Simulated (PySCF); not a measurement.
**Question.** What does the PBE0-D3(BJ)/def2-SVP structure of Cu(AsH3)(OMe), `C[O][Cu]<-[AsH3]` look like in three dimensions? (Singlet state.)

**Answer.** 
Z-matrix in Å and degrees, rows numbered from 1:
```
Cu
As  1  2.2504
H   2  1.5116  1  119.33
H   2  1.5115  1  121.14  3  -120.57
H   2  1.5120  1  119.48  3   118.73
O   1  1.7832  2  176.80  3   132.88
C   6  1.3709  1  128.53  3   -53.77
H   7  1.1165  6  114.38  1   -63.56
H   7  1.1123  6  110.89  1   177.51
H   7  1.1160  6  114.55  1    58.35
```

The 4 heavy atoms lie in one plane (0.000 Å rms). As2 (arsenic bonded to Cu and 3 H) is distorted tetrahedral (angles from 97.1° to 121.1°).

Level of theory: PBE0-D3(BJ)/def2-SVP geometry optimisation, gas phase (PySCF 2.14.0).

Point group: near Cs, missed by 0.30 Å at most; the miss may be what the optimiser left on a soft mode. Whether it is a minimum is left open (no frequencies).

On Arm Neoverse V1, one thread, shared host with 32 logical CPUs at a one-minute load of 12, this took 52 s of wall time and 0.49 GiB of memory at its peak. That covers the optimisation of the geometry.
